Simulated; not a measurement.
Results of a calculation; reference values are marked as such.
How relativity changes the ionisation of the plutonium ion Pu3+ ([Rn] 5f5) to Pu4+ ([Rn] 5f4). Spin-unpolarised spherical Kohn-Sham, LDA (Slater exchange, Perdew-Wang correlation), point nucleus unless stated (finite: rms radius 5.8948 fm), a radial shooting solver on a logarithmic mesh with Libxc functionals. A level marked "c x" has the speed of light scaled by that factor and shares open shells by 2j + 1; other Dirac levels either fill j = l - 1/2 first or share by 2j + 1.

level	E(Pu3+) (hartree)	E(Pu4+) (hartree)	IE (eV)	HOMO	<r> HOMO (bohr)
non-rel.	-27001.0372	-26999.4618	42.867	5f	1.184
scalar-rel.	-29554.9636	-29553.6442	35.902	5f	1.292
scalar-rel., finite nucleus	-29533.1624	-29531.8425	35.914	5f	1.291
Dirac, 2j+1 shares	-29675.7678	-29674.4599	35.589	5f7/2	1.312
Dirac, low j first	-29675.8871	-29674.5641	35.999	5f5/2	1.285
Dirac, 2j+1 shares, finite nucleus	-29653.5008	-29652.1924	35.603	5f7/2	1.312
Dirac, c x 1.5	-28009.3904	-28007.9343	39.624	5f7/2	1.233
Dirac, c x 2	-27541.7328	-27540.2245	41.043	5f7/2	1.210
Dirac, c x 100	-27001.2416	-26999.6663	42.866	5f7/2	1.184

NIST Atomic Spectra Database: 35.0 eV (semi-empirical). The relativistic part of the total energy of Pu3+ is -2652 hartree (Dirac, 2j+1 shares, finite nucleus), 9.8 % of the non-relativistic value. Spin polarisation and multiplet splitting of open shells are left out at every level.

Beside tabulated values, note that relativity, absent from the non-relativistic runs, is large for the heavy elements, and spin-unpolarised runs miss the spin-polarisation part of the exchange energy of open shells, and scalar-relativistic runs lack spin-orbit coupling.

Timing: 18 timed runs behind this took 0.19 to 0.29 s of wall time each (median 0.27 s), on one thread of Arm Neoverse N1. The hosts were shared, so the times are rough.
